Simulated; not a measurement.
`P[SiH2]CCl`. The species carries charge 0 and has multiplicity 1.

Cartesian coordinates in Å:
```
P -0.5712 0.1277 2.1003
Si 0.4401 0.7779 0.2021
C 0.0794 -0.3204 -1.2914
Cl 0.6584 -1.9826 -1.0003
H -0.2430 -1.2393 1.8978
H -1.8438 0.0093 1.4772
H 1.9078 0.7994 0.4265
H -0.0274 2.1537 -0.1262
H -0.9888 -0.3764 -1.5035
H 0.5883 0.0507 -2.1826
```

Give the diagnostics of a CCSD(T)/def2-TZVPP run (frozen core). (Best estimate.)

Computed: T1 = 0.0116, largest single amplitude 0.018, largest double 0.034, (T) share of the correlation energy 4.0 %, 9 CCSD cycles. The RHF solution is stable towards an unrestricted one. T1 lies under the customary mark of 0.02 for closed shells.
